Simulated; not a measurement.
The vanadium ion V2+, 21 electrons, occupied as [Ar] 3d3.

All-electron calculation, Dirac Kohn-Sham, PBEsol, spin-unpolarised, spherical densities, point nucleus; open shells are shared between the two j in proportion to 2j + 1. Program: a radial shooting solver on a logarithmic mesh with Libxc functionals.

Energy parts (hartree):
total: -947.18988
kinetic: 957.26577
electron-nucleus: -2244.46961
Hartree: 383.76899
exchange-correlation: -43.75503

Orbitals (lengths in bohr, moments of r in powers of bohr; r(90%) holds 90 % of the orbital's charge):
orbital  occ.  eigenvalue (hartree)  r(90%)  small-component weight
1s1/2       2             -197.4978   0.119                6.79e-03
2s1/2       2             -22.71481   0.479                1.20e-03
2p1/2       2             -19.24840   0.448                1.18e-03
2p3/2       4             -18.98786   0.452                1.17e-03
3s1/2       2              -3.17944    1.42                2.51e-04
3p1/2       2              -2.24144    1.56                2.18e-04
3p3/2       4              -2.21085    1.57                2.15e-04
3d3/2     1.2              -0.78316    2.25                1.29e-04
3d5/2     1.8              -0.78054    2.25                1.29e-04

The highest occupied level is 3d5/2 at -21.240 eV. The density falls to 0.001 e/bohr^3 at r = 3.15 bohr. Summed over all electrons, <r^2> = 16.83 bohr^2, which gives a Langevin (diamagnetic) susceptibility term of -13.3 x 10^-6 cm^3/mol. For comparison, the ionisation energy in NIST's Atomic Spectra Database is 29.311 eV (measured). In exact Kohn-Sham theory the highest level is minus the ionisation energy, but local and semilocal functionals leave it too shallow, through self-interaction and a potential that decays too fast; potentials with the right tail come closer.

Beside tabulated values, note that spin-unpolarised runs miss the spin-polarisation part of the exchange energy of open shells.

Timing: the calculation behind this took 0.12 s of wall time on one thread (processor not recorded).
